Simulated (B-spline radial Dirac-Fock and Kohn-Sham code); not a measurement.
**The L2-M45M45 Auger spectrum of Ra⁺**

System: Ra⁺ in the configuration [Rn] 7p1 (an excited configuration).

Input file task.json (cfg lists n, l and occupation; rrms is the nuclear radius in fm):

```json
{"items": [{
  "Z": 88,
  "q": 1,
  "cfg": [[1, 0, 2], [2, 0, 2], [2, 1, 6], [3, 0, 2], [3, 1, 6], [3, 2, 10], [4, 0, 2], [4, 1, 6], [4, 2, 10], [4, 3, 14], [5, 0, 2], [5, 1, 6], [5, 2, 10], [6, 0, 2], [6, 1, 6], [7, 1, 1]],
  "A": 226,
  "rrms": 5.7211,
  "do": ["binding", "quiet", "double"]
}]}
```

Run with: `python xray_run.py task.json out`

Level of theory: multi-electron Dirac-Fock with separately optimised hole states, Breit and Lamb-shift corrections added in first order; a radial atomic solver. The two-hole levels come from diagonalising the Coulomb interaction among the jj configurations; intensities are independent-particle Coulomb rates. Kinetic energies are from the vacuum level. No correlation. Open outer shells are spectators and are not coupled to the holes.

```
kinetic energy (eV)  J  leading jj holes (weight)  leading LS term (weight)  intensity (%)
            11847.1  0                M4M4 (1.00)                ³P0 (0.54)            2.0
            11875.9  2                M4M4 (1.00)                ³F2 (0.63)           17.3
            12007.7  4                M4M5 (1.00)                ¹G4 (0.84)           67.7
            12008.9  1                M4M5 (1.00)                ³P1 (1.00)            1.0
            12014.3  2                M4M5 (1.00)                ³P2 (0.51)            1.3
            12026.1  3                M4M5 (1.00)                ³F3 (1.00)            8.4
            12131.7  0                M5M5 (1.00)                ¹S0 (0.54)            0.2
            12156.0  2                M5M5 (1.00)                ¹D2 (0.49)            1.6
            12166.4  4                M5M5 (1.00)                ³F4 (0.84)            0.5
```

The strongest line, by its leading LS label ¹G4, lies at 12007.7 eV. The mean weight of the leading component is 1.00 in jj and 0.71 in LS coupling, so jj labels describe these levels better.

Values without a named source are computed, but for edge energies of neutral atoms, which are taken from tables.
